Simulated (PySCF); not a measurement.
Isomers of C2H8O3Si2. The calculation used TDDFT B3LYP/def2-SVPD, vertical, gas phase, core orbitals frozen in the response (PySCF). Geometries: GFN2-xTB; one conformer of each isolated species. Triplets are in the Tamm–Dancoff approximation.

A. `[Si@H]1(CC[Si@H](O)O1)O`
B. `O=C(O)[SiH2]OC[SiH3]`
C. `O(CO[SiH3])C(=O)[SiH3]`
D. `O=CCO[SiH2]O[SiH3]`

Lowest singlet levels (six at most, fewer where fewer were computed) with oscillator strengths:

1. 284 nm (f 0.000); 221 nm (f 0.003); 206 nm (f 0.009); 193 nm (f 0.005); 184 nm (f 0.016); 181 nm (f 0.010); T1 3.83 eV
2. 249 nm (f 0.003); 201 nm (f 0.000); 192 nm (f 0.008); 179 nm (f 0.002); 171 nm (f 0.059); 168 nm (f 0.007); T1 4.34 eV
3. 250 nm (f 0.003); 207 nm (f 0.004); 192 nm (f 0.000); 185 nm (f 0.002); 184 nm (f 0.089); 184 nm (f 0.016); T1 4.31 eV
4. 181 nm (f 0.002); 176 nm (f 0.006); 170 nm (f 0.008); 167 nm (f 0.014); 165 nm (f 0.007); 159 nm (f 0.019); T1 6.73 eV

Task: Which spectrum belongs to which structure?

Result: 1 = D, 2 = C, 3 = B, 4 = A.
- A: S1 at 6.85 eV, HOMO→LUMO (92%); Löwdin shares by element: HOMO carbon 39%, silicon 13% or more, oxygen 11% or more (atoms not listed hold the other 36%); LUMO oxygen 32% or more, silicon 16% or more, hydrogen 11% or more (atoms not listed hold the other 41%); HOMO -7.80 and LUMO -0.12 eV.
- B: S1 at 4.95 eV, HOMO→LUMO (95%); Löwdin shares by element: HOMO oxygen 56% or more, carbon 13% or more, silicon 10% or more (atoms not listed hold the other 21%); LUMO oxygen 41% or more, carbon 38% or more, silicon 13% or more; HOMO -7.60 and LUMO -1.08 eV.
- C: S1 at 4.98 eV, HOMO→LUMO (94%); Löwdin shares by element: HOMO oxygen 55% or more, carbon 13% or more, silicon 11% or more (atoms not listed hold the other 21%); LUMO oxygen 39% or more, carbon 35% or more, silicon 14% or more; HOMO -7.84 and LUMO -1.30 eV.
- D: S1 at 4.37 eV, HOMO→LUMO (83%), HOMO-1→LUMO (12%); Löwdin shares by element: HOMO oxygen 41% or more, silicon 12% or more, hydrogen 10% or more (atoms not listed hold the other 37%); LUMO carbon 51%, oxygen 35% or more, hydrogen 6% or more; HOMO -7.62 and LUMO -1.61 eV.
B and C have S1 within 0.03 eV of each other; their strongest listed levels stand at 6.74 eV (f 0.089) and 7.23 eV (f 0.059).

Time and hardware: 4 timed runs behind this (TDDFT B3LYP/def2-SVPD; inputs of 15 atoms) needed 43 to 80 s of wall time each, on one thread of Arm Neoverse N1 or Arm Neoverse V1. The hosts were shared with other jobs.
